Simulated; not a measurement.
Results of a calculation; reference values are marked as such.
Species: Th XXXVII. Configuration: [Kr] 4d10 4f8.

Level of theory: non-relativistic Kohn-Sham, LB94 model potential, spin-polarised, spherical densities, point nucleus; open shells are filled with parallel spins first (spin-orbit coupling, left out, can overturn this in heavy ions); relativity is left out, which matters for an element this heavy (a radial shooting solver on a logarithmic mesh with Libxc functionals).

Energy parts (eV):
part                   energy
kinetic             644788.55
electron-nucleus  -1457389.56
Hartree             178400.46
(The LB94 potential has no energy functional, so no total or exchange-correlation energy is given.)

Orbitals (lengths in bohr, moments of r in powers of bohr; r(max) is where P^2 peaks):
orbital  occ.  eigenvalue (eV)      <r>       <r^4>   r(max)
1s up       1        -97491.39  0.01679   3.569e-07  0.01116
1s down     1        -97491.40  0.01679   3.569e-07  0.01116
2s up       1        -17910.32  0.07031  0.00005597  0.06037
2s down     1        -17910.74  0.07031  0.00005597  0.06037
2p up       3        -17366.09  0.05928  0.00003469  0.04671
2p down     3        -17366.40  0.05928  0.00003470  0.04672
3s up       1        -5431.912   0.1747    0.001777   0.1631
3s down     1        -5429.088   0.1745    0.001769   0.1631
3p up       3        -5166.856   0.1657    0.001541   0.1529
3p down     3        -5164.612   0.1655    0.001534   0.1529
3d up       5        -4671.118   0.1436   0.0009852   0.1192
3d down     5        -4670.143   0.1435   0.0009802   0.1192
4s up       1        -2207.029   0.3626     0.03031   0.3503
4s down     1        -2196.869   0.3632     0.03051   0.3506
4p up       3        -2084.958   0.3603     0.03047   0.3462
4p down     3        -2074.701   0.3609     0.03069   0.3465
4d up       5        -1859.758   0.3519     0.02969   0.3315
4d down     5        -1849.286   0.3526     0.02996   0.3317
4f up       7        -1557.937   0.3277     0.02463   0.2748
4f down     1        -1547.878   0.3280     0.02486   0.2742

The highest occupied level is 4f down at -1547.9 eV. The electron density at the nucleus is 5.255e+05 e/bohr^3. The spin density at the nucleus is -1.55 e/bohr^3 (1s 0.04, 2s 0.69, 3s -13.31, 4s 11.03). For comparison, the ionisation energy in NIST's Atomic Spectra Database is 1530 eV (theoretical). In exact Kohn-Sham theory the highest level is minus the ionisation energy, but local and semilocal functionals leave it too shallow, through self-interaction and a potential that decays too fast; potentials with the right tail come closer. The density falls to 0.001 e/bohr^3 at r = 1.05 bohr. Spin moment in Bohr magnetons: 6. Summed over all electrons, <r^2> = 4.115 bohr^2, which gives a Langevin (diamagnetic) susceptibility term of -3.26 x 10^-6 cm^3/mol.

Time and hardware: the calculation behind this needed 0.17 s on one thread (processor not recorded).
